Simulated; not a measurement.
Intended: HAl, charge -1, doublet, at the geometry of the source list (a state made from the parent by changing its charge; the spin is typed, not shown lowest) (a gas-phase anion, which may not be bound at this level), B3LYP/def2-SV(P).

Input for the program:
Input:
```yaml
crystal:
  periodic: [false, false, false]
  atoms:
    - {symbol: Al, position_ang: [0.44950000, 0.13630000, -0.65720000]}
    - {symbol: H, position_ang: [-0.44950000, -0.13630000, 0.65720000]}
basis:
  gaussian:
  orbitals: def2-SV_P_.json
hamiltonian:
  xc: b3lyp
total_charge: -1
magnetization: {spin_polarized: true, initial_magnetization: 1}
```
The basis file holds def2-SV(P) in the JSON format of the Basis Set Exchange.

The log (banner, timings and long lists left out):

```
Error: YAML parse error: error: line 7 column 11: `gaussian:` is empty; name the basis at `orbitals`, or remove the key
 --> <input>:7:11
  |
5 |     - {symbol: H, position_ang: [-0.44950000, -0.13630000, 0.65720000]}
6 | basis:
7 |   gaussian:
  |           ^ `gaussian:` is empty; name the basis at `orbitals`, or remove the key
8 |   orbitals: def2-SV_P_.json
9 | hamiltonian:
  |
```

Why isn't this the intended calculation, and what should change?

The block under gaussian lost its indent. The program stops before any SCF cycle: `Error: YAML parse error: error: line 7 column 11: 'gaussian:' is empty; name the basis at 'orbitals', or remove the key`. Mend: indent orbitals under gaussian.
Input:
```diff
   gaussian:
-  orbitals: def2-SV_P_.json
+    orbitals: def2-SV_P_.json
 hamiltonian:
```
The mended run converges to -242.90874 Eh.
